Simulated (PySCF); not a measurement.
indium atom (In), doublet (core potentials on In).

PySCF was given this input:
```python
from pyscf import gto, scf, dft

mol = gto.Mole()
mol.atom = '''
    In    0.000000    0.000000    0.000000
'''
mol.basis = 'def2-tzvp'
mol.ecp = {'In': 'def2-tzvp'}
mol.charge = 0
mol.spin = 1
mol.verbose = 4
mol.build()

mf = dft.UKS(mol)
mf.xc = 'pbe0'
mf.kernel()
```

What number of basis functions does PBE0/def2-TZVP (PySCF) give?

50

Estimate the dipole moment that PBE0/def2-TZVP returns for this input.

0.00 D

What is the computed total energy (PBE0/def2-TZVP)?

-190.1140 Eh

Give the HOMO energy at the level PBE0/def2-TZVP.

-3.58 eV

Give the <S^2> at the level PBE0/def2-TZVP.

0.753

These values belong to the state on which the SCF converged, which isn't shown to be the lowest.
